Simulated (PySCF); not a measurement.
**Electronic structure of No⁶⁷⁺ (nobelium, charge +67) at the TPSS level**

Configuration: [Ar] 3d10 4s2 4p5, 2P determinant. Computed with PySCF 2.14 in an uncontracted even-tempered set (17 s from 11 bohr⁻², ratio 2.5; 14 p from 15 bohr⁻², ratio 2.5; 7 d from 26 bohr⁻², ratio 2.5; 4 f from 72 bohr⁻², ratio 2.7; 4 g from 110 bohr⁻², ratio 2.7), with scalar relativity by spin-free X2C-1e.

| Quantity | Value |
| --- | --- |
| Total energy | -32622.86 hartree |
| One-electron energy | -37429.26 hartree |
| Hartree (Coulomb) energy | 5223.69 hartree |
| Exchange-correlation energy | -417.29 hartree |
| ⟨S²⟩ | 0.7501 |
| ⟨L²⟩ | 2.000 |
| Sum of ⟨r⟩ | 4.416 bohr |
| Sum of ⟨r²⟩ | 0.8785 bohr² |
| Traceless quadrupole moment −½Σ⟨3z² − r²⟩ along its main axis | 0.0316 e·bohr² |

| shell | electrons | mean orbital energy (hartree) | spread (hartree) | rms radius, mean of both spins (bohr) |
| --- | --- | --- | --- | --- |
| 1s α | 1 | -5641.85951 | 0 | 0.0129 |
| 1s β | 1 | -5641.78417 | 0 | 0.0129 |
| 2s α | 1 | -1224.80706 | 0 | 0.0524 |
| 2s β | 1 | -1224.77593 | 0 | 0.0524 |
| 2p α | 3 | -1017.35321 | 0.17985 | 0.0509 |
| 2p β | 3 | -1017.29892 | 0.08279 | 0.0509 |
| 3s α | 1 | -428.73548 | 0 | 0.133 |
| 3s β | 1 | -428.68920 | 0 | 0.133 |
| 3p α | 3 | -371.45443 | 0.31206 | 0.139 |
| 3p β | 3 | -371.40057 | 0.22678 | 0.139 |
| 3d α | 5 | -326.91533 | 0.28216 | 0.128 |
| 3d β | 5 | -326.85860 | 0.20427 | 0.128 |
| 4s α | 1 | -206.96951 | 0 | 0.265 |
| 4s β | 1 | -206.68807 | 0 | 0.265 |
| 4p α | 3 | -185.68568 | 0.39374 | 0.284 |
| 4p β | 2 | -185.41798 | 0 | 0.284 |

Spin-orbit coupling, absent here, splits the open shell strongly.

Densities and radii are taken from the X2C orbitals without a picture-change correction, which distorts them close to the nucleus.
